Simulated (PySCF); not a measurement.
**A survey of ¹⁹F NMR shifts**

[PySCF 2.14.0 with density-fitted response routines: shielding tensors at PBE0/pcSseg-1 (GIAO); GFN2-xTB structure; non-relativistic; single conformer; gas phase; averaged over atoms made equivalent by symmetry, fast rotation or ring inversion]

Shieldings were converted by a linear fit to measured shifts: ¹⁹F (scatter 6.0 ppm rms, 7.0 ppm with the 5 outliers that the fit left out vs CFCl3, solution or neat liquid, with a term for F on sp3 carbon). A few per cent of atoms miss by over 2 rms, more outside the fitted compound classes.

Q: Give the ¹⁹F shifts of `NC[C@@H]1C[Si@@H](CF)N1`, `FCC[C@@H]1CN[SiH2]N1`.

A: 
```
               compound                environment  δ (ppm)
NC[C@@H]1C[Si@@H](CF)N1  fluorine on an sp3 carbon   -268.9
   FCC[C@@H]1CN[SiH2]N1  fluorine on an sp3 carbon   -215.0
```

Q: Order these by ¹⁹F shift, lowest first.
A. C#CC#CC[Si@@H]1C[C@H]1F
B. CC1=C(F)[P@@]1(=O)c1ccco1
C. C[SiH2][Si@@H](CF)C[SiH3]
D. CO[C@@H](F)[SiH2][SiH2]C[SiH3]

A: C (-267.1 ppm, fluorine on an sp3 carbon), A (-223.0 ppm, fluorine on an sp3 carbon), D (-143.7 ppm, fluorine on an sp3 carbon), B (-83.1 ppm, vinylic fluorine).

Timing: 6 timed runs behind this (PBE0/pcSseg-1 NMR shielding; inputs of 16 to 21 atoms) needed 36 to 95 s of wall time each (median 56 s), on one thread of various Arm Neoverse and Intel Xeon processors. The hosts were shared with other jobs.
